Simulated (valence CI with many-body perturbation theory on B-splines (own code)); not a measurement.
Bh XCV: calculated level list

Method: configuration interaction combined with many-body perturbation theory (CI+MBPT): three valence electrons over a frozen Dirac-Fock core [Ne], radial functions for each j: 9 s, 9 p, 8 d, 6 f, 3 g, 1 h, with the one-electron correlation potential Σ1 (screened to all orders), the two-electron term Σ2, the three-electron term Σ3, Breit, model QED; selected single and double excitations, second order for the rest, scaled by the run's own slope (own B-spline code, finite nucleus).

The last digits are not significant, and no measured levels were compared; by estimate large intervals hold to a few tenths of a per cent, small ones and those within an open d or f shell to about a per cent.

Levels 1 to 33 of 33, with energies above the lowest level, (3s^2 3p1/2) J=1/2. "Leading %" is the weight of the configuration and term that name the level; weights of strongly mixed levels are sums over their largest components and can fall short. In the jj column 3d3/2^4 stands for four electrons in 3d with j = 3/2.

```
No.  Configuration  Term    J  E (eV)  Leading %      g              Leading jj
  1         3s2 3p   2P°  1/2     0.0        100  0.619      3s^2 3p1/2 (100 %)
  2         3s 3p2    4P  1/2   312.7         46  1.987      3s 3p1/2^2 (100 %)
  3         3s2 3p   2P°  3/2  2339.4         99  1.302       3s^2 3p3/2 (99 %)
  4         3s 3p2    4P  3/2  2597.6         84  1.566   3s 3p1/2 3p3/2 (98 %)
  5         3s 3p2    2D  5/2  2628.2         65  1.301  3s 3p1/2 3p3/2 (100 %)
  6         3s2 3d    2D  3/2  2649.9         35  0.959   3s 3p1/2 3p3/2 (64 %)
  7         3s 3p2    2P  1/2  2677.1         67  1.297  3s 3p1/2 3p3/2 (100 %)
  8         3s2 3d    2D  3/2  2728.1         62  0.842       3s^2 3d3/2 (62 %)
  9       3s 3p 3d   4F°  3/2  2931.0         67  0.576   3s 3p1/2 3d3/2 (94 %)
 10       3s 3p 3d   2F°  5/2  2964.1         38  0.983  3s 3p1/2 3d3/2 (100 %)
 11            3p3   2P°  3/2  2969.1         31  1.166    3p1/2^2 3p3/2 (62 %)
 12       3s 3p 3d   4D°  1/2  3012.9         52  0.413  3s 3p1/2 3d3/2 (100 %)
 13       3s 3p 3d   4D°  3/2  3038.0         20  1.246   3s 3p1/2 3d3/2 (69 %)
 14         3s2 3d    2D  5/2  3146.3         99  1.172       3s^2 3d5/2 (99 %)
 15         3p2 3d    2D  3/2  3306.1         44  0.766    3p1/2^2 3d3/2 (99 %)
 16       3s 3p 3d   4P°  5/2  3410.4         38  1.335  3s 3p1/2 3d5/2 (100 %)
 17       3s 3p 3d   2F°  7/2  3436.4         42  1.208  3s 3p1/2 3d5/2 (100 %)
 18       3s 3p 3d   2F°  5/2  3453.5         49  1.016  3s 3p1/2 3d5/2 (100 %)
 19       3s 3p 3d   2P°  3/2  3457.5         40  1.113   3s 3p1/2 3d5/2 (99 %)
 20         3p2 3d    2D  5/2  3780.4         37  1.172    3p1/2^2 3d5/2 (99 %)
 21         3s 3p2    4P  5/2  4954.9         65  1.428      3s 3p3/2^2 (100 %)
 22         3s 3p2    2S  1/2  5016.3         67  1.940      3s 3p3/2^2 (100 %)
 23         3s 3p2    2P  3/2  5027.7         57  1.172      3s 3p3/2^2 (100 %)
 24            3p3   2D°  5/2  5272.9         41  1.191   3s 3p3/2 3d3/2 (59 %)
 25            3p3   4S°  3/2  5291.5         32  1.398    3p1/2 3p3/2^2 (58 %)
 26       3s 3p 3d   4P°  1/2  5306.6         79  2.128   3s 3p3/2 3d3/2 (94 %)
 27       3s 3p 3d   4D°  3/2  5311.0         30  1.224   3s 3p3/2 3d3/2 (68 %)
 28       3s 3p 3d   2F°  7/2  5317.6         48  1.177  3s 3p3/2 3d3/2 (100 %)
 29            3p3   2P°  1/2  5322.2         63  0.600    3p1/2 3p3/2^2 (63 %)
 30            3p3   2D°  5/2  5327.4         35  1.099   3s 3p3/2 3d3/2 (64 %)
 31       3s 3p 3d   2D°  3/2  5370.4         53  1.014   3s 3p3/2 3d3/2 (89 %)
 32       3s 3p 3d   2F°  5/2  5387.4         47  1.003   3s 3p3/2 3d3/2 (77 %)
 33       3s 3p 3d   2P°  1/2  5402.9         48  0.612   3s 3p3/2 3d3/2 (70 %)
```

The ionisation energy to 3s2 1S_0 of the next ion comes out as 17265 eV (NIST: 17300 ± 400 eV (theoretical)). All 33 levels together are meant to be complete up to 5585.2 eV.

The calculation behind this took 28 s on one thread of Arm Neoverse N1. The host was shared with other jobs.
